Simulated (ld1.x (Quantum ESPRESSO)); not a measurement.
# Logarithmic derivatives: ytterbium (Yb), TM

ld1.x (Quantum ESPRESSO) 7.5 input, shortened:

```
&input
   title='Yb', zed=70., rel=1, dft='PBE', iswitch=3,
   config='[Xe] 4f14 5d0 6s2 6p0'
 /
 &inputp
   pseudotype=2, tm=.true., lloc=1,
   nlcc=.false.
 /
4
5S  1  0   2.00   0.00  1.85  1.85  0.0
5D  3  2   0.00   0.00  3.20  3.20  0.0
4F  4  3  14.00   0.00  1.00  1.00  0.0
5P  2  1   6.00   0.00  1.35  1.35  0.0
 &test
   configts(1)='4f14 5s2 5p6 5d0 6s2 6p0'
 /
```

Occupied shells without a wave of their own: 6s. They enter only through the test configuration that unscreens the potential.

The phase is arctan(r·u′/u) with u = r·R(r), unwrapped; energies in Ry, scanned from -6 to 5 Ry. A pole is an energy at which the radial function vanishes at the test radius. The pseudo phase is shifted by a multiple of π to meet the all-electron one at the reference energy, and phase errors are pseudo minus all-electron; the curves can meet again beyond the range given. Levels narrower than the energy grid can be missing from the lists of poles.

```json
{"channel": "s", "radius (bohr)": "3.52", "reference energy (Ry)": "-4.04", "poles, all-electron": "-4.03, 0.85", "poles, pseudo": "-4.03, 0.71, 4.83", "unbroken range about the reference energy with phases within 0.05 rad": "below -0.6", "phase error 1 Ry above the reference energy (rad)": "-0.000"}
{"channel": "p", "radius (bohr)": "3.52", "reference energy (Ry)": "-2.02", "poles, all-electron": "-1.99, 1.83", "poles, pseudo": "-1.99, 1.81", "unbroken range about the reference energy with phases within 0.05 rad": "below 3.7", "phase error 1 Ry above the reference energy (rad)": "-0.000"}
{"channel": "d", "radius (bohr)": "3.52", "reference energy (Ry)": "-0.05", "poles, all-electron": "0.37, 3.67", "poles, pseudo": "0.37, 3.87", "unbroken range about the reference energy with phases within 0.05 rad": "below 1.4", "phase error 1 Ry above the reference energy (rad)": "+0.008"}
{"channel": "f", "radius (bohr)": "3.52", "reference energy (Ry)": "-0.22", "poles, all-electron": "-0.21, 2.53", "poles, pseudo": "-0.21, 2.58", "unbroken range about the reference energy with phases within 0.05 rad": "below 3.6", "phase error 1 Ry above the reference energy (rad)": "+0.006"}
```

Phases in the p channel:

```
E (Ry)  all-electron  pseudo
 -6.00         1.451   1.451
 -5.48         1.444   1.444
 -4.96         1.437   1.437
 -4.44         1.429   1.429
 -3.92         1.418   1.418
 -3.40         1.405   1.405
 -2.88         1.386   1.386
 -2.36         1.348   1.348
 -1.84        -1.745  -1.745
 -1.32        -1.825  -1.825
 -0.80        -1.913  -1.913
 -0.28        -2.128  -2.129
  0.24        -3.166  -3.179
  0.76        -4.359  -4.364
  1.28        -4.606  -4.609
  1.80        -4.708  -4.711
  2.32        -4.779  -4.783
  2.84        -4.854  -4.861
  3.36        -4.976  -4.996
  3.88        -5.383  -5.504
  4.40        -7.108  -7.244
  4.92        -7.597  -7.627
```

Run time: the calculation behind this took 5.5 s of wall time on one thread (processor not recorded).
